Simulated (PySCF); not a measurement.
From one molecule to another.

First species: C₆H₁₄ClFSi.
InChI=1S/C6H14ClFSi/c1-4-5(2,9)6(3,7)8/h4H2,1-3,9H3/t5-,6+/m1/s1

Second species: C₆H₁₄ClFSi.
Geometry (GFN2-xTB, Å), atoms numbered from 1 in this order:
```xyz
23
C6H14ClFSi angstrom
C      3.3444   -0.7451   -0.0058
C      2.6089    0.3401    0.7753
Si     0.8115   -0.1001    1.1898
F      0.2420    1.1227    2.0945
C     -0.2345   -0.2991   -0.3845
C     -1.7387   -0.4916   -0.1613
C     -2.4115   -1.0045   -1.4338
C     -2.4061    0.7932    0.3173
Cl    -2.2519    2.1049   -0.8797
H      4.3736   -0.4492   -0.2001
H      2.8591   -0.9298   -0.9613
H      3.3598   -1.6775    0.5536
H      3.1499    0.5364    1.7024
H      2.6388    1.2701    0.2029
H      0.6629   -1.2417    2.0895
H      0.1370   -1.1669   -0.9325
H     -0.0952    0.5586   -1.0464
H     -1.8921   -1.2288    0.6363
H     -2.2620   -0.2999   -2.2482
H     -3.4808   -1.1309   -1.2781
H     -1.9916   -1.9644   -1.7244
H     -3.4754    0.6421    0.4686
H     -1.9528    1.1592    1.2358
```

Levels: PBE0/pcSseg-1 for dipole moment, HOMO energy, LUMO energy and HOMO–LUMO gap; GFN2-xTB for rotational constant A and rotational constant C. Geometries: GFN2-xTB. Each structure is a single optimised conformer of the isolated species, non-relativistic unless stated; the electronic structure was computed with PySCF and density fitting.

The conformers computed, where there is a choice (atom-mapped SMILES and torsion angles):
- `[CH3:1][CH2:2][C@@:3]([CH3:4])([SiH3:5])[C@:6]([CH3:7])([F:8])[Cl:9]`: C1–C2–C3–C4 -57°, C2–C3–C6–C7 -59°
- `[CH3:1][CH2:2][Si@@H:3]([F:4])[CH2:5][C@H:6]([CH3:7])[CH2:8][Cl:9]`: C1–C2–Si3–F4 176°, C2–Si3–C5–C6 -173°, Si3–C5–C6–C7 -165°, C5–C6–C8–Cl9 61°

Problem. Which has the higher dipole moment?

Solution. The second: 2.75 D against 2.25 D, a difference of 0.50 D.

Problem. Which has the higher rotational constant C?

Solution. The first: 0.777 GHz against 0.525 GHz, a difference of 0.252 GHz.

Problem. Which of the two has the higher HOMO–LUMO gap, and by how much?

Solution. The first: 8.93 eV against 8.85 eV, a difference of 0.08 eV.

Problem. Which has the higher rotational constant A?

Solution. The second: 1.673 GHz against 1.456 GHz, a difference of 0.217 GHz.

Problem. Which of the two has the higher LUMO energy, and by how much?

Solution. The second: 0.67 eV against 0.47 eV, a difference of 0.20 eV.

Problem. Which of the two has the higher HOMO energy, and by how much?

Solution. The second: -8.18 eV against -8.46 eV, a difference of 0.28 eV.

On the first: In atomic units the dipole is 0.88 e·bohr (1 au = 2.5417 D).

On the second: The dipole equals about 9.2 × 10⁻³⁰ C·m (1 D = 3.33564 × 10⁻³⁰ C·m). A dipole of 2.75 D is allowed in C1, and pure rotational transitions are dipole-allowed.

Of two timed runs behind this (PBE0/pcSseg-1 NMR shielding; inputs of 23 atoms), the shorter took 2 min of wall time and the longer 2.1 min, on one thread of Arm Neoverse N1. The hosts were shared, so the times are rough.
